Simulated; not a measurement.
`CBC(N)[SiH3]`. The species carries charge 0 and has multiplicity 1.

```xyz
15

C    -1.174   -1.201   -1.186
B    -1.090   -0.064   -0.124
C     0.154    0.822    0.070
N     1.235    0.683   -0.890
Si    0.800    0.127    1.729
H    -1.785   -2.050   -0.870
H    -0.199   -1.552   -1.531
H    -1.689   -0.779   -2.063
H    -2.018    0.151    0.612
H    -0.141    1.856    0.320
H     1.994    1.327   -0.715
H     0.920    0.810   -1.842
H     0.858   -1.358    1.708
H     2.180    0.653    1.914
H    -0.046    0.574    2.867
```

(1) List the harmonic frequencies (cm⁻¹, unscaled) at PBE0-D4/def2-TZVP. (Estimate.)

(2) Is this a minimum?

(3) Give the ideal-gas thermochemistry at 298.15 K and 1 bar (rigid rotor, harmonic oscillator; point group C1, symmetry number 1).

Answers

(1) Computed: 79, 93, 133, 205, 230, 252, 302, 481, 580, 594, 609, 684, 773, 806, 888, 913, 937, 946, 948, 971, 1047, 1129, 1205, 1250, 1318, 1355, 1438, 1465, 1658, 2214, 2227, 2233, 2569, 2966, 3011, 3091, 3138, 3539, 3626.

(2) Yes, all 39 modes are real.

(3) Zero-point energy 310.4 kJ/mol; H(298) − E = 335.0 kJ/mol; entropy 366.3 J/(mol·K), of which translation 164.6, rotation 112.3, vibration 89.5; G(298) − E = 225.8 kJ/mol. Modes under 100 cm⁻¹ are hindered rotations or soft bends, so the harmonic entropy is rough.

Wall-clock times of runs on this molecule (15 atoms): PBE0-D4/def2-TZVP relaxation, 40 s; PBE0-D4/def2-TZVP vibrational analysis, 3.9 min. They ran on 4 threads of Arm Neoverse V2. The hosts were shared, so the times are rough. The program was a development build.
